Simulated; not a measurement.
Ts, 117 electrons, occupied as [Rn] 5f14 6d10 7s2 7p4 6f1 (a chosen configuration; the ground configuration is not known).

Method: Dirac Kohn-Sham, B86b exchange with PBE correlation, spin-unpolarised, spherical densities, finite nucleus; open shells are shared between the two j in proportion to 2j + 1; Fermi nuclear charge, rms radius 6.13 fm (estimated from 0.836 A^(1/3) + 0.57 fm); computed with a radial shooting solver on a logarithmic mesh with Libxc functionals.

Energy parts (eV):
part                       energy
total                 -1456604.33
kinetic                2198771.46
electron-nucleus      -4142880.35
Hartree                 508560.96
exchange-correlation    -21056.40

Orbitals (lengths in bohr, moments of r in powers of bohr; r(90%) holds 90 % of the orbital's charge):
orbital      occ.  eigenvalue (eV)  r(90%)
1s1/2           2        -216222.5  0.0173
2s1/2           2        -44950.16  0.0600
2p1/2           2        -44042.19  0.0499
2p3/2           4        -30013.68  0.0692
3s1/2           2        -12184.81   0.147
3p1/2           2        -11691.20   0.139
3p3/2           4        -8272.410   0.174
3d3/2           4        -7451.338   0.154
3d5/2           6        -6903.562   0.162
4s1/2           2        -3573.184   0.304
4p1/2           2        -3319.748   0.300
4p3/2           4        -2331.096   0.364
4d3/2           4        -1927.396   0.359
4d5/2           6        -1776.340   0.375
4f5/2           6        -1248.615   0.355
4f7/2           8        -1203.529   0.362
5s1/2           2        -981.3571   0.584
5p1/2           2        -863.5843   0.594
5p3/2           4        -571.3586   0.717
5d3/2           4        -397.3637   0.763
5d5/2           6        -357.4645   0.798
6s1/2           2        -209.6168    1.16
6p1/2           2        -163.9382    1.22
5f5/2           6        -149.1614   0.923
5f7/2           8        -140.0162   0.945
6p3/2           4         -95.6176    1.53
6d3/2           4         -40.6586    1.90
6d5/2           6         -34.3875    2.03
7s1/2           2         -30.2332    2.66
7p1/2     1.33333         -18.5312    3.12
7p3/2     2.66667          -9.9490    4.23
7d3/2           0          -1.9967    8.53
7d5/2           0          -1.7724    9.47
6f5/2    0.428571          -0.4339    23.4
6f7/2    0.571429          -0.4337    23.4

The highest occupied level is 6f7/2 at -0.434 eV. The configuration is held as typed, so some empty levels lie below it. The electron density at the nucleus is 5.553e+07 e/bohr^3. The density falls to 0.001 e/bohr^3 at r = 4.54 bohr.

Time and hardware: the calculation behind this took 0.27 s of wall time on one thread (processor not recorded).
